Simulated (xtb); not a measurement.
C4H8OSi, SMILES C(=C1/CCO1)/[SiH3]. All values are semi-empirical tight-binding results from xtb (GFN2-xTB unless named), good for trends rather than for accurate numbers. Geometry: GFN2-xTB. The structure was generated by enumeration; whether it is a known compound was not checked.

Optimised geometry:

Bonds (Å): Si1–C2 1.869, Si1–H7 1.466, Si1–H8 1.464, Si1–H9 1.467, C2–C3 1.322, C2–H10 1.081, C3–C4 1.504, C3–O6 1.383, C4–C5 1.534, C4–H11 1.088, C4–H12 1.088, C5–O6 1.433, C5–H13 1.092, C5–H14 1.092. Angles (°): C2–Si1–H7 110.2, C2–Si1–H8 108.7, C2–Si1–H9 110.5, H7–Si1–H8 109.6, H7–Si1–H9 108.6, H8–Si1–H9 109.2, Si1–C2–C3 123.9, Si1–C2–H10 119.2, C3–C2–H10 117.0, C2–C3–C4 136.6, C2–C3–O6 129.3, C4–C3–O6 94.1, C3–C4–C5 83.4, C3–C4–H11 115.3, C3–C4–H12 115.2, C5–C4–H11 115.7, C5–C4–H12 115.6, H11–C4–H12 109.7, C4–C5–O6 90.9, C4–C5–H13 116.0, C4–C5–H14 116.0, O6–C5–H13 111.3, O6–C5–H14 111.3, H13–C5–H14 110.0, C3–O6–C5 91.7.
Charge 0, spin multiplicity 1.

The orbital gap is 4.35 eV and the dipole moment is 1.96 D. The zero-point energy comes out as 64.9 kcal/mol. The G − E(el) at 298.15 K (modified RRHO) comes out as 44.9 kcal/mol. The static polarisability (D4 model) comes out as 78.4 bohr³ and the solvation energy, GFN2-xTB/ALPB(water) is -0.9 kcal/mol. The solvation energy, GFN2-xTB/ALPB(octanol) is -4.3 kcal/mol.

Computed atomic charges and the Wiberg bond orders between heavy atoms:
charges (e) Si1 0.44, C2 -0.19, C3 0.14, C4 -0.08, C5 0.09, O6 -0.29, H7 -0.11, H8 -0.10, H9 -0.10, H10 0.04, H11 0.05, H12 0.05, H13 0.04, H14 0.04. Bond orders Si1–C2 0.93, C2–C3 1.83, C3–C4 1.00, C4–C5 1.00, C3–O6 1.03, C5–O6 0.97.
